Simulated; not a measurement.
Reactions of CH6AlBrSi (`[SiH3][CH2][AlH][Br]`).

Calculated with an electronic-structure code (gas phase, PBE0-D4/def2-TZVP geometries, no zero-point term in ΔE). CCSD(T)/CBS is the MP2 limit (def2-TZVPP, def2-QZVPP) plus CCSD(T) − MP2 in def2-TZVPP, frozen cores. This one scheme is used for every species. Functionals use def2-TZVPP. Elements past krypton have def2 core potentials. For Br, Te outer-core shells are correlated without core-valence functions, which leaves a few kJ/mol of doubt a bond. Scalar relativity is left out up to krypton. One conformer a species, not always the lowest.

```json
{"reaction": "`[SiH3][CH2][AlH][Br]` + `[CH3][AlH][SH]` → `[CH3][AlH][S][SiH3]` + `[CH3][AlH][Br]`", "CCSD(T)/CBS(def2) (kcal/mol)": "-12.2"}
{"reaction": "`[SiH3][CH2][AlH][Br]` + `[NH2][Zn][OH]` → `[NH2][Zn][O][SiH3]` + `[CH3][AlH][Br]`", "CCSD(T)/CBS(def2) (kcal/mol)": "?"}
{"reaction": "`[SiH3][CH2][AlH][Br]` + `OBF` → `FBOC[SiH3]` + `[AlH2][Br]`", "CCSD(T)/CBS(def2) (kcal/mol)": "31.6"}
{"reaction": "`[SiH3][CH2][AlH][Br]` + H₂Te → `[SiH3][CH2][AlH][TeH]` + HBr", "CCSD(T)/CBS(def2) (kcal/mol)": "10.1"}
{"reaction": "`[SiH3][CH2][AlH][Br]` + NH₃ → `[NH2][AlH][CH2][SiH3]` + HBr", "CCSD(T)/CBS(def2) (kcal/mol)": "?"}
{"reaction": "`[SiH3][CH2][AlH][Br]` + `[SiH3]S` → `[SiH3][CH2][AlH][S][SiH3]` + HBr", "CCSD(T)/CBS(def2) (kcal/mol)": "10.2"}
{"reaction": "`[SiH3][CH2][AlH][Br]` + `CCO[SiH2]Cl` → `[SiH3]CO[SiH2]Cl` + `C[CH2][AlH][Br]`", "CCSD(T)/CBS(def2) (kcal/mol)": "?"}
{"reaction": "`[SiH3][CH2][AlH][Br]` + H–F → `[F][AlH][Br]` + `C[SiH3]`", "CCSD(T)/CBS(def2) (kcal/mol)": "-40.0"}
{"reaction": "`[SiH3][CH2][AlH][Br]` + H–F → `F[CH2][AlH][Br]` + SiH₄", "CCSD(T)/CBS(def2) (kcal/mol)": "33.6"}
{"reaction": "`[SiH3][CH2][AlH][Br]` + HBr → `[Br][AlH][Br]` + `C[SiH3]`", "CCSD(T)/CBS(def2) (kcal/mol)": "-35.4"}
```

Question: Fill in the missing values. (An estimate is asked.)

Answer: The calculation gave: `[SiH3][CH2][AlH][Br]` + `[NH2][Zn][OH]` → `[NH2][Zn][O][SiH3]` + `[CH3][AlH][Br]`: -23.6 kcal/mol; `[SiH3][CH2][AlH][Br]` + NH₃ → `[NH2][AlH][CH2][SiH3]` + HBr: +18.1 kcal/mol; `[SiH3][CH2][AlH][Br]` + `CCO[SiH2]Cl` → `[SiH3]CO[SiH2]Cl` + `C[CH2][AlH][Br]`: +14.0 kcal/mol.

Largest T1 diagnostic: 0.017, for `[NH2][Zn][OH]`.

Wall times of runs on species here (2 to 14 atoms): PBE0-D4/def2-TZVPP single point (25 runs), 0.15 to 7.5 s each on 2 to 4 threads; CCSD(T)/def2-TZVPP single point (23 runs), 0.25 s to 20 min each on 2 to 4 threads, plus one NVIDIA H100 GPU for one of the runs; PBE0-D4/def2-TZVP relaxation (25 runs), 0.76 s to 3.7 min each on 2 to 4 threads; PBE0-D4/def2-TZVP vibrational analysis (20 runs), 1.2 s to 5.4 min each on 2 to 4 threads. They ran on various AMD EPYC, Arm Neoverse and Intel Xeon processors (where recorded). Some hosts and some GPUs were shared, so the times are rough. The program was a development build.
